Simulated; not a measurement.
Values are calculated unless marked as measured or tabulated.
The praseodymium ion Pr3+, configuration [Xe] 4f2 (the NIST ground configuration). Code: a radial shooting solver on a logarithmic mesh with Libxc functionals. Model: Dirac Kohn-Sham, exchange-only PBE, spin-unpolarised, spherical densities, finite nucleus; open shells are shared between the two j in proportion to 2j + 1; Fermi nuclear charge, rms radius 4.8919 fm.

Unscreened Slater integrals over Kohn-Sham orbitals (hartree). Large and small components are both included. Empty in this configuration: 5d3/2.

integral            value
F0(4f7/2,4f7/2)   0.90908
F2(4f7/2,4f7/2)   0.42438
F4(4f7/2,4f7/2)   0.26466
F6(4f7/2,4f7/2)   0.18994
F0(4f7/2,4f5/2)   0.91329
F2(4f7/2,4f5/2)   0.42647
F4(4f7/2,4f5/2)   0.26599
G2(4f7/2,4f5/2)   0.42581
G4(4f7/2,4f5/2)   0.26560
G6(4f7/2,4f5/2)   0.19063
F0(4f7/2,5p3/2)   0.61874
F2(4f7/2,5p3/2)   0.22883
G2(4f7/2,5p3/2)   0.12976
G4(4f7/2,5p3/2)  0.098814
F0(4f7/2,5p1/2)   0.64113
G4(4f7/2,5p1/2)   0.10908
F0(4f7/2,5d3/2)   0.48111
F2(4f7/2,5d3/2)   0.13956
G3(4f7/2,5d3/2)  0.060176
G5(4f7/2,5d3/2)  0.045399
F0(4f5/2,4f5/2)   0.91755
F2(4f5/2,4f5/2)   0.42860
F4(4f5/2,4f5/2)   0.26736
F0(4f5/2,5p3/2)   0.62001
F2(4f5/2,5p3/2)   0.22784
G2(4f5/2,5p3/2)   0.12796
G4(4f5/2,5p3/2)  0.097652
F0(4f5/2,5p1/2)   0.64253
G2(4f5/2,5p1/2)   0.14278
F0(4f5/2,5d3/2)   0.48174
F2(4f5/2,5d3/2)   0.13853
G1(4f5/2,5d3/2)  0.075297
G3(4f5/2,5d3/2)  0.059171
F0(5p3/2,5p3/2)   0.52591
F2(5p3/2,5p3/2)   0.28458
F0(5p3/2,5p1/2)   0.53755
G2(5p3/2,5p1/2)   0.28884
F0(5p3/2,5d3/2)   0.43749
F2(5p3/2,5d3/2)   0.21699
G1(5p3/2,5d3/2)   0.25800
G3(5p3/2,5d3/2)   0.16009
F0(5p1/2,5p1/2)   0.55030
F0(5p1/2,5d3/2)   0.44335
G1(5p1/2,5d3/2)   0.24549
F0(5d3/2,5d3/2)   0.38555
F2(5d3/2,5d3/2)   0.20383

The calculation behind this took 0.17 s of wall time on one thread (processor not recorded).
